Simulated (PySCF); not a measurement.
Isomers of C5H15FSi3.

All values: PBE0/pcSseg-1 (PySCF) at GFN2-xTB geometries, gas phase, one conformer each.

Question: Rank by the highest Hirshfeld charge on any atom, lowest value first.
A. `[CH2:1]=[CH:2][Si@:3]([CH3:4])([CH2:5][SiH3:6])[CH2:7][SiH2:8][F:9]` with C1–C2–Si3–C4 149°, C2–Si3–C5–Si6 60°, C2–Si3–C7–Si8 52°, Si3–C7–Si8–F9 52°
B. `[CH3:1][SiH2:2][CH2:3][Si@@H:4]1[CH2:5][CH2:6][SiH2:7][C@H:8]1[F:9]` with C1–Si2–C3–Si4 64°, Si2–C3–Si4–C5 177°, C3–Si4–C5–C6 -152°, Si4–C5–C6–Si7 45°, C5–C6–Si7–C8 -35°, C6–Si7–C8–F9 -108°
C. `[CH3:1][SiH2:2][CH2:3][C@@H:4]1[CH2:5][CH2:6][SiH2:7][Si@H:8]1[F:9]` with C1–Si2–C3–C4 49°, Si2–C3–C4–C5 -175°, C3–C4–C5–C6 -179°, C4–C5–C6–Si7 52°, C5–C6–Si7–Si8 -25°, C6–Si7–Si8–F9 -113°
D. `[CH3:1][Si@@H:2]1[CH2:3][Si@@H:4]([CH2:5][CH2:6][SiH3:7])[C@H:8]1[F:9]` with C3–Si4–C5–C6 167°, Si4–C5–C6–Si7 -179°, C1–Si2–C3–Si4 -122°, Si2–C3–Si4–C5 -107°, C3–Si4–C8–F9 -125°, C1–Si2–C8–Si4 123°
E. `[CH2:1]=[CH:2][CH2:3][CH2:4][Si:5]([SiH3:6])([SiH3:7])[CH2:8][F:9]` with C1–C2–C3–C4 -117°, C2–C3–C4–Si5 -63°, C3–C4–Si5–Si6 75°, C4–Si5–C8–F9 -174°
F. `[F:1][CH2:2]/[CH:3]=[CH:4]\[SiH2:5][C@H:6]([SiH3:7])[CH2:8][SiH3:9]` with F1–C2–C3–C4 148°, C3–C4–Si5–C6 173°, C4–Si5–C6–Si7 70°, Si5–C6–C8–Si9 -65°

Answer: E (+0.212 e), F (+0.320 e), C (+0.346 e), B (+0.359 e), D (+0.371 e), A (+0.417 e).

Question: Rank by the highest IAO charge on any atom, highest value first.
A. `[CH3:1][Si@@H:2]1[CH2:3][Si@@H:4]([CH2:5][CH2:6][SiH3:7])[C@H:8]1[F:9]` with C3–Si4–C5–C6 167°, Si4–C5–C6–Si7 -179°, C1–Si2–C3–Si4 -122°, Si2–C3–Si4–C5 -107°, C3–Si4–C8–F9 -125°, C1–Si2–C8–Si4 123°
B. `[CH3:1][SiH2:2][CH2:3][C@@H:4]1[SiH2:5][CH2:6][SiH2:7][C@H:8]1[F:9]` with C1–Si2–C3–C4 160°, Si2–C3–C4–Si5 -179°, C3–C4–Si5–C6 -82°, C4–Si5–C6–Si7 -18°, Si5–C6–Si7–C8 -3°, C6–Si7–C8–F9 -87°
C. `[F:1][CH2:2]/[CH:3]=[CH:4]\[SiH2:5][C@H:6]([SiH3:7])[CH2:8][SiH3:9]` with F1–C2–C3–C4 148°, C3–C4–Si5–C6 173°, C4–Si5–C6–Si7 70°, Si5–C6–C8–Si9 -65°
D. `[CH2:1]=[CH:2][CH2:3][CH2:4][Si:5]([SiH3:6])([SiH3:7])[CH2:8][F:9]` with C1–C2–C3–C4 -117°, C2–C3–C4–Si5 -63°, C3–C4–Si5–Si6 75°, C4–Si5–C8–F9 -174°
E. `[CH2:1]=[CH:2][Si@:3]([CH3:4])([CH2:5][SiH3:6])[CH2:7][SiH2:8][F:9]` with C1–C2–Si3–C4 149°, C2–Si3–C5–Si6 60°, C2–Si3–C7–Si8 52°, Si3–C7–Si8–F9 52°
F. `[CH3:1][CH2:2][C@@H:3]1[SiH2:4][Si@H:5]([CH2:6][SiH3:7])[C@H:8]1[F:9]` with C1–C2–C3–Si4 -66°, Si4–Si5–C6–Si7 -47°, C2–C3–Si4–Si5 -136°, C3–Si4–Si5–C6 120°, Si4–Si5–C8–F9 -132°, C2–C3–C8–Si5 141°

Answer: E (+1.087 e), A (+0.901 e), B (+0.755 e), C (+0.716 e), F (+0.602 e), D (+0.445 e).

Question: Rank by the lowest Hirshfeld charge on any atom, lowest value first.
A. `[CH3:1][SiH2:2][CH2:3][C@@H:4]1[CH2:5][CH2:6][SiH2:7][Si@H:8]1[F:9]` with C1–Si2–C3–C4 49°, Si2–C3–C4–C5 -175°, C3–C4–C5–C6 -179°, C4–C5–C6–Si7 52°, C5–C6–Si7–Si8 -25°, C6–Si7–Si8–F9 -113°
B. `[CH3:1][SiH2:2][CH2:3][C@@H:4]1[SiH2:5][CH2:6][SiH2:7][C@H:8]1[F:9]` with C1–Si2–C3–C4 160°, Si2–C3–C4–Si5 -179°, C3–C4–Si5–C6 -82°, C4–Si5–C6–Si7 -18°, Si5–C6–Si7–C8 -3°, C6–Si7–C8–F9 -87°
C. `[F:1][CH2:2]/[CH:3]=[CH:4]\[SiH2:5][C@H:6]([SiH3:7])[CH2:8][SiH3:9]` with F1–C2–C3–C4 148°, C3–C4–Si5–C6 173°, C4–Si5–C6–Si7 70°, Si5–C6–C8–Si9 -65°
D. `[CH3:1][Si@@H:2]1[CH2:3][Si@@H:4]([CH2:5][CH2:6][SiH3:7])[C@H:8]1[F:9]` with C3–Si4–C5–C6 167°, Si4–C5–C6–Si7 -179°, C1–Si2–C3–Si4 -122°, Si2–C3–Si4–C5 -107°, C3–Si4–C8–F9 -125°, C1–Si2–C8–Si4 123°
E. `[CH2:1]=[CH:2][CH2:3][CH2:4][Si:5]([SiH3:6])([SiH3:7])[CH2:8][F:9]` with C1–C2–C3–C4 -117°, C2–C3–C4–Si5 -63°, C3–C4–Si5–Si6 75°, C4–Si5–C8–F9 -174°

Answer: D (-0.262 e), B (-0.250 e), A (-0.213 e), C (-0.189 e), E (-0.154 e).

All values together:

| SMILES | μ (D) | HOMO (eV) | LUMO (eV) | lowest IAO charge (e) | highest IAO charge (e) | lowest Hirshfeld charge (e) | highest Hirshfeld charge (e) |
| --- | --- | --- | --- | --- | --- | --- | --- |
| C=C[Si@](C)(C[SiH3])C[SiH2]F | 1.99 | -7.81 | -0.42 | -0.854 (C) | +1.087 (Si) | -0.255 (C) | +0.417 (Si) |
| C=CCC[Si]([SiH3])([SiH3])CF | 2.42 | -7.71 | -0.53 | -0.507 (C) | +0.445 (Si) | -0.154 (C) | +0.212 (Si) |
| CC[C@@H]1[SiH2][Si@H](C[SiH3])[C@H]1F | 1.66 | -7.49 | -0.40 | -0.811 (C) | +0.602 (Si) | -0.245 (C) | +0.314 (Si) |
| C[SiH2]C[C@@H]1CC[SiH2][Si@H]1F | 2.04 | -7.58 | -0.70 | -0.718 (C) | +0.909 (Si) | -0.213 (C) | +0.346 (Si) |
| C[SiH2]C[C@@H]1[SiH2]C[SiH2][C@H]1F | 2.25 | -7.63 | 0.43 | -0.832 (C) | +0.755 (Si) | -0.250 (C) | +0.346 (Si) |
| C[Si@@H]1C[Si@@H](CC[SiH3])[C@H]1F | 2.30 | -7.18 | 0.05 | -0.840 (C) | +0.901 (Si) | -0.262 (C) | +0.371 (Si) |
| C[SiH2]C[Si@@H]1CC[SiH2][C@H]1F | 2.29 | -7.51 | 0.23 | -0.825 (C) | +0.887 (Si) | -0.249 (C) | +0.359 (Si) |
| FC/C=C\[SiH2][C@H]([SiH3])C[SiH3] | 1.85 | -7.88 | -0.80 | -0.627 (C) | +0.716 (Si) | -0.189 (C) | +0.320 (Si) |

Conformers: `[CH2:1]=[CH:2][Si@:3]([CH3:4])([CH2:5][SiH3:6])[CH2:7][SiH2:8][F:9]` with C1–C2–Si3–C4 149°, C2–Si3–C5–Si6 60°, C2–Si3–C7–Si8 52°, Si3–C7–Si8–F9 52°; `[CH2:1]=[CH:2][CH2:3][CH2:4][Si:5]([SiH3:6])([SiH3:7])[CH2:8][F:9]` with C1–C2–C3–C4 -117°, C2–C3–C4–Si5 -63°, C3–C4–Si5–Si6 75°, C4–Si5–C8–F9 -174°; `[CH3:1][CH2:2][C@@H:3]1[SiH2:4][Si@H:5]([CH2:6][SiH3:7])[C@H:8]1[F:9]` with C1–C2–C3–Si4 -66°, Si4–Si5–C6–Si7 -47°, C2–C3–Si4–Si5 -136°, C3–Si4–Si5–C6 120°, Si4–Si5–C8–F9 -132°, C2–C3–C8–Si5 141°; `[CH3:1][SiH2:2][CH2:3][C@@H:4]1[CH2:5][CH2:6][SiH2:7][Si@H:8]1[F:9]` with C1–Si2–C3–C4 49°, Si2–C3–C4–C5 -175°, C3–C4–C5–C6 -179°, C4–C5–C6–Si7 52°, C5–C6–Si7–Si8 -25°, C6–Si7–Si8–F9 -113°; `[CH3:1][SiH2:2][CH2:3][C@@H:4]1[SiH2:5][CH2:6][SiH2:7][C@H:8]1[F:9]` with C1–Si2–C3–C4 160°, Si2–C3–C4–Si5 -179°, C3–C4–Si5–C6 -82°, C4–Si5–C6–Si7 -18°, Si5–C6–Si7–C8 -3°, C6–Si7–C8–F9 -87°; `[CH3:1][Si@@H:2]1[CH2:3][Si@@H:4]([CH2:5][CH2:6][SiH3:7])[C@H:8]1[F:9]` with C3–Si4–C5–C6 167°, Si4–C5–C6–Si7 -179°, C1–Si2–C3–Si4 -122°, Si2–C3–Si4–C5 -107°, C3–Si4–C8–F9 -125°, C1–Si2–C8–Si4 123°; `[CH3:1][SiH2:2][CH2:3][Si@@H:4]1[CH2:5][CH2:6][SiH2:7][C@H:8]1[F:9]` with C1–Si2–C3–Si4 64°, Si2–C3–Si4–C5 177°, C3–Si4–C5–C6 -152°, Si4–C5–C6–Si7 45°, C5–C6–Si7–C8 -35°, C6–Si7–C8–F9 -108°; `[F:1][CH2:2]/[CH:3]=[CH:4]\[SiH2:5][C@H:6]([SiH3:7])[CH2:8][SiH3:9]` with F1–C2–C3–C4 148°, C3–C4–Si5–C6 173°, C4–Si5–C6–Si7 70°, Si5–C6–C8–Si9 -65°.

Timing: 8 timed runs behind this (PBE0/pcSseg-1 NMR shielding; inputs of 24 atoms) needed 95 s to 2.4 min of wall time each (median 1.9 min), on one thread of Arm Neoverse N1 or Arm Neoverse V1. The hosts were shared with other jobs.
